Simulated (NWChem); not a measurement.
# CH₆AlAsO; SMILES C[O][AlH][AsH2]

```xyz
10

Al    -0.7144    -0.6904     0.0071
As    -0.1505     1.6826    -0.1267
H      0.9228     1.5281     0.9585
H     -1.2389     2.0231     0.9030
H     -2.1999    -1.2642    -0.0109
O      0.5892    -1.7959     0.0115
C      0.6369    -3.2063     0.0079
H      1.1806    -3.5576    -0.8786
H      1.1725    -3.5634     0.8970
H     -0.3628    -3.6654     0.0018
```
Atoms are numbered in this order, from 1.

Level: B3LYP/6-31G* (spherical d) (NWChem), optimised geometry, unscaled harmonic frequencies. 

Question: List the harmonic frequencies with IR intensities, and the thermochemistry.

Answer: 
```
frequency (cm⁻¹)  IR intensity (km/mol)
----------------  ---------------------
87                                  0.7
94                                  1.5
103                                 2.2
120                                 2.9
179                                10.2
332                                13.7
396                                74.6
553                                42.8
571                                34.0
667                               118.9
743                               149.1
998                                20.9
1157                              283.3
1199                                0.3
1221                               87.6
1518                               25.2
1527                                0.8
1536                                6.1
1916                              227.6
2160                              100.3
2182                              109.0
3008                               97.2
3070                               60.3
3085                               44.0
```

```
Item                                                                               Result
-----------------------------------------------------------------------  ----------------
zero-point energy                                                           40.6 kcal/mol
thermal correction to the enthalpy at 298.15 K (with zero-point energy)     46.1 kcal/mol
heat capacity Cv                                                         23.8 cal/(mol K)
entropy at 298.15 K and 1 atm (symmetry number 1)                        88.1 cal/(mol K)
dipole moment                                                                      1.50 D
```

Rigid rotor and harmonic oscillator; modes under 100 cm⁻¹ make the entropy uncertain.
